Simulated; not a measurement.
Molecule: C3H10BO, charge 1, multiplicity 1. It need not be the lowest isomer of its formula. 
Coordinates optimised at B3LYP-D3(BJ)/def2-TZVP:
```
B
O 1 1.4706
H 2 0.9714 1 116.30
C 2 1.4919 3 113.86 1 175.34
H 4 1.0823 2 106.16 3 159.54
H 4 1.0849 5 111.38 2 115.53
H 4 1.0851 5 112.22 6 127.25
C 1 1.5388 2 113.65 3 -2.58
H 8 1.0922 1 116.80 2 -2.49
H 8 1.0951 9 108.08 1 123.77
H 8 1.0961 9 107.97 10 113.10
C 1 1.5394 2 115.98 3 177.69
H 12 1.0889 1 111.16 2 -175.22
H 12 1.0945 13 107.94 1 -124.18
H 12 1.0968 13 107.15 14 -114.31
```
Charge +1, spin multiplicity 1.

Total electronic energies in hartree. Cores are frozen in the correlated levels unless marked. Spin-orbit coupling is left out. No relativistic terms. CBS(X,Y): correlation extrapolated as X^-3; Hartree-Fock from the larger set.

| level | program | energy (Eh) |
|---|---|---|
| HF/cc-pVQZ | unnamed code | -218.86787 |
| RI-HF/cc-pVTZ | unnamed code | -218.85297 |
| BLYP-D4/def2-TZVPD | unnamed code + dftd4 | -220.17804 |
| PBE0/6-31G* | unnamed code | [?] |
| MP2/STO-3G | unnamed code | -216.38152 |
| SCS-MP2/STO-3G | unnamed code | -216.40357 |
| SCS-MP2/cc-pwCVTZ | unnamed code | -219.73573 |
| CCSD/CBS(cc-pVTZ,cc-pVQZ) | unnamed code | -219.8639 |
| CCSD(T)/CBS(cc-pVTZ,cc-pVQZ) | unnamed code | -219.9024 |

Q: Some entries are withheld; supply them.

A: 
- PBE0/6-31G*, energy (Eh): -219.90720
